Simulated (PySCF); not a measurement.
Spin states of [CaCl]+ ([Cl][Ca+]). Each multiplicity (1, 3) was relaxed separately from this start (or a copy with other small noise):

```xyz
2

Ca    -0.6654    -0.6785    -0.6541
Cl     0.6654     0.6785     0.6541
```

Charge 1. Energies are electronic, without zero-point terms. Only these multiplicities were tried. The multiplicity alone is fixed; the spatial state is the one that the search reached.

Give the order of the spin states from PBE0-D3(BJ)/def2-SVP (PySCF; restricted for the singlet, unrestricted otherwise).

Singlet < triplet. The singlet lies lowest; the triplet follows 94.3 kcal/mol above it.

```
state    ΔE (kcal/mol)  <S²>  point group     bonding  Hessian
-------  -------------  ----  -----------  ----------  -------
singlet            0.0  0.00          C∞v  same bonds  minimum
triplet           94.3  2.00          C∞v  same bonds  minimum
```

- singlet: Distances (Å): Ca1–Cl2 2.321.
- triplet: Bonds (Å): Ca1–Cl2 3.027.
